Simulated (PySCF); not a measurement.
Level of theory: PySCF 2.14.0 with ωB97X-D3(BJ)/def2-TZVP // PBE0-D3(BJ)/def2-TZVP. All species are isolated molecules in the gas phase. One relaxed conformer stands for a flexible species; it need not be the lowest. Excitations are Tamm–Dancoff values on a coarser integration grid. The basis has no diffuse functions, so Rydberg states are missing or too high.

Reference species (SMILES): `B=BN=C` (neutral, multiplicity 1).

| Item | Value |
|---|---|
| S1 oscillator strength | 0.000 |
| S1 excitation (TDA) | 0.60 eV |
| HOMO | -7.30 eV |

After one change: the S1 oscillator strength stays essentially unchanged; the S1 excitation (TDA) rises by 2.79 eV; the HOMO falls by 2.16 eV.

### Question
What was changed between the two runs? The new species is one of these.
A. `B=NB=C`
B. `B=C=BN`
C. `NB1B=C1`
D. `BBC#N`

### Answer
C, `NB1B=C1`
